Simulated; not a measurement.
Mt, configuration [Rn] 5f14 6d7 7s2 (a chosen configuration; the ground configuration is not known).

Method: Dirac Kohn-Sham, LDA (Slater exchange, Perdew-Wang correlation), spin-unpolarised, spherical densities, point nucleus; open shells fill j = l - 1/2 first; computed with a radial shooting solver on a logarithmic mesh with Libxc functionals.

Energy parts (eV):
| part | energy |
|---|---|
| total | -1198558.50 |
| kinetic | 1691911.35 |
| electron-nucleus | -3303991.87 |
| Hartree | 431085.74 |
| exchange-correlation | -17563.72 |

Orbitals (lengths in bohr, moments of r in powers of bohr; r(90%) holds 90 % of the orbital's charge):
orbital  occ.  eigenvalue (eV)      <r^2>  r(90%)
1s1/2       2        -178804.7  0.0001533  0.0195
2s1/2       2        -35850.23   0.002193  0.0681
2p1/2       2        -34702.97   0.001440  0.0579
2p3/2       4        -25375.83   0.002592  0.0751
3s1/2       2        -9518.103    0.01446   0.166
3p1/2       2        -9008.002    0.01275   0.159
3p3/2       4        -6765.919    0.01875   0.190
3d3/2       4        -6036.131    0.01376   0.169
3d5/2       6        -5641.656    0.01528   0.177
4s1/2       2        -2668.497    0.06528   0.344
4p1/2       2        -2430.390    0.06383   0.343
4p3/2       4        -1798.584    0.08838   0.402
4d3/2       4        -1447.068    0.08431   0.399
4d5/2       6        -1342.648    0.09136   0.415
4f5/2       6        -880.0589    0.07911   0.399
4f7/2       8        -849.6938    0.08224   0.406
5s1/2       2        -668.4251     0.2553   0.673
5p1/2       2        -565.5984     0.2676   0.692
5p3/2       4        -388.1223     0.3690   0.813
5d3/2       4        -243.9619     0.4234   0.882
5d5/2       6        -218.6259     0.4608   0.921
6s1/2       2        -111.9903      1.113    1.41
6p1/2       2         -77.2359      1.308    1.54
5f5/2       6         -51.4483     0.6929    1.17
5f7/2       8         -46.5301     0.7300    1.20
6p3/2       4         -43.5059      1.990    1.91
7s1/2       2          -8.3187      8.219    3.96
6d3/2       4          -7.2418      4.255    2.93
6d5/2       3          -5.0513      5.213    3.27

The highest occupied level is 6d5/2 at -5.051 eV. The density falls to 0.001 e/bohr^3 at r = 4.54 bohr.

The run behind this needed 0.31 s on one thread (processor not recorded).
